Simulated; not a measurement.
The same isomerisation along the group B, Ga, In.

Program: an electronic-structure code. Geometries: PBE0-D4/def2-TZVP. ΔE: electronic, gas phase. CCSD(T)/CBS is the MP2 limit (def2-TZVPP, def2-QZVPP) plus CCSD(T) − MP2 in def2-TZVPP, frozen cores. def2 core potentials past Kr. For Ga, In outer-core shells are correlated without core-valence functions, which leaves a few kJ/mol of doubt a bond. Scalar relativity is left out up to krypton. Each species was taken in one conformer, which may not be the lowest. Close contacts that the SMILES don't draw, and that count in the energies: In···O 2.48 Å in `OC[CH2][InH2]`; Ga···O 2.21 Å in `OC[CH2][GaH2]`.

Problem. Order these by ΔE at CCSD(T)/CBS, lowest first. (An estimate is asked.)
A. `BCCO` → `CBOC`
B. `OC[CH2][InH2]` → `C[O][InH][CH3]`
C. `OC[CH2][GaH2]` → `C[O][GaH][CH3]`

Solution. A (-45.4 kcal/mol), C (-19.3 kcal/mol), B (-13.1 kcal/mol).

Largest T1 diagnostic: 0.015, for `C[O][InH][CH3]`.

Wall-clock times of runs on species here: CCSD(T)/def2-TZVPP single point (6 runs), 72 s to 6.3 min each. They ran on 2 to 4 threads of various Arm Neoverse and Intel Xeon processors (where recorded). Some shared hosts; development build.
